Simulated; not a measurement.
Task: Charge is removed step by step from the 4d up level of Nb, starting from [Kr] 4d(up 4, down 0) 5s1. All-electron calculation, scalar-relativistic Kohn-Sham, BLYP, spin-polarised, spherical densities, point nucleus; open shells are filled with parallel spins first (spin-orbit coupling, left out, can overturn this in heavy ions). Program: a radial shooting solver on a logarithmic mesh with Libxc functionals. At the starting occupation the eigenvalue is -3.421 eV. Estimate the energy to remove one whole electron from this level, the eigenvalue at the end, and how far E(n) bends from a straight line.

Result: Delta-SCF 7.503 eV; final eigenvalue -11.952 eV; the deviation from the straight line is -1.069 eV at 0.5 electron removed, the largest on the grid computed. Slater's transition state (half an electron removed) gives 7.410 eV. Integrating minus the eigenvalue over the occupation (Janak's theorem) gives 7.502 eV. In this scalar-relativistic scheme the density is built from large components alone, so the theorem holds only approximately. The mean slope of the eigenvalue, de/dn, is 8.53 eV per electron.

Cost: 9 timed runs behind this took 0.27 to 0.29 s of wall time each (median 0.28 s), on one thread (processor not recorded).
